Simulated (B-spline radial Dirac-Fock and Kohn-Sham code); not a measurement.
**Relativistic shifts of the levels of Fm²⁴⁺**

System: the Fm²⁴⁺ ion, configuration [Xe] 4f14 5d8.

Both columns are ΔSCF binding energies of the configuration average from an atomic code on a B-spline grid: non-relativistic Hartree-Fock with a point nucleus, and Dirac-Fock with a finite nucleus and the Coulomb interaction alone, averaged over the two j levels with weights 2j+1.

```csv
shell,Hartree-Fock (eV),Dirac-Fock (eV),shift (eV),shift (%)
1s,120720.4,143533.3,+22812.90,+18.90
2s,21947.3,28351.9,+6404.54,+29.18
2p,21285.0,23514.7,+2229.71,+10.48
3s,6191.9,7867.3,+1675.36,+27.06
3p,5863.5,6513.1,+649.59,+11.08
4s,2094.8,2573.6,+478.87,+22.86
4p,1937.3,2118.8,+181.51,+9.37
4f,1236.1,1184.9,-51.23,-4.14
5s,889.8,1030.5,+140.67,+15.81
5p,818.7,870.2,+51.54,+6.30
5d,692.0,689.4,-2.62,-0.38
```

Relativity binds 1s, 2s, 2p, 3s, 3p, 4s, 4p, 5s, 5p more strongly, among those listed most of all 2s in relative terms, and 4f, 5d more weakly, because the contracted s and p shells screen the nucleus better.

Values without a named source are computed, but for edge energies of neutral atoms, which are taken from tables.
